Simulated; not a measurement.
# Reading a saddle point

A first-order saddle point of C$_{2}$H$_{7}$BClF, closed shell, PBE0-D4/def2-TZVP, with one imaginary mode of 738i cm⁻¹:

B1  (0.101, -0.080, 0.152)
F2  (1.374, -0.017, 1.083)
C3  (0.504, -0.541, -1.284)
C4  (-0.877, 1.088, 0.493)
H5  (0.874, -0.941, 1.543)
Cl6  (-0.417, -1.771, 1.300)
H7  (1.194, -1.386, -1.289)
H8  (-0.379, -0.819, -1.864)
H9  (0.986, 0.291, -1.810)
H10  (-1.024, 1.230, 1.565)
H11  (-0.483, 2.024, 0.079)
H12  (-1.854, 0.922, 0.034)
(Å)

Basis: def2-TZVPP and def2-QZVPP; cores frozen in the correlated methods. Extrapolation: Hartree–Fock as exp(−7.88 √X), correlation as X^−2.97.

Q: Which contacts change along the imaginary mode, and what lies on either side? (A judgement: the text doesn't fix the answer.)

A: The calculation gives: The step is C₂H₆BF ([CH3][B]([CH3])[F]) + HCl → C₂H₆BCl ([CH3][B]([CH3])[Cl]) + HF, with the molecules in contact on both sides. Shortening one way: B1–Cl6, F2–H5; lengthening the same way: B1–F2, H5–Cl6.
```tsv
pair	one side (Å)	saddle (Å)	other side (Å)
B1–Cl6	4.13	2.11	1.79
F2–H5	1.98	1.15	0.93
B1–F2	1.35	1.58	3.81
H5–Cl6	1.29	1.55	2.18
```

Q: Which side is lower, and how far does the saddle lie above each? (Judge from chemistry; the value comes from the calculation.)

A: By the calculation: The side with B1–F2, H5–Cl6 short is lower by 0.436 eV; the saddle lies 1.181 eV above it and 0.746 eV above the other (CCSD(T) at an estimated basis limit (MP2 extrapolated from triple and quadruple zeta, plus CCSD(T) − MP2 in triple zeta); electronic energies).

The T1 diagnostic stays at or below 0.011.

Labels in which every atom is bracketed show which atoms are joined, not bond orders.

For scale, one of the runs: CCSD(T)/def2-TZVPP, 264 basis functions, launched by `dft run in.yaml --threads 8 --pin off --events-out ev --progress --plain --max-ram 19148MiB`. Hardware: 8 CPU threads of an Intel Xeon 6975P-C, shared host. Wall time 22 s; peak host memory 7.3 GiB.
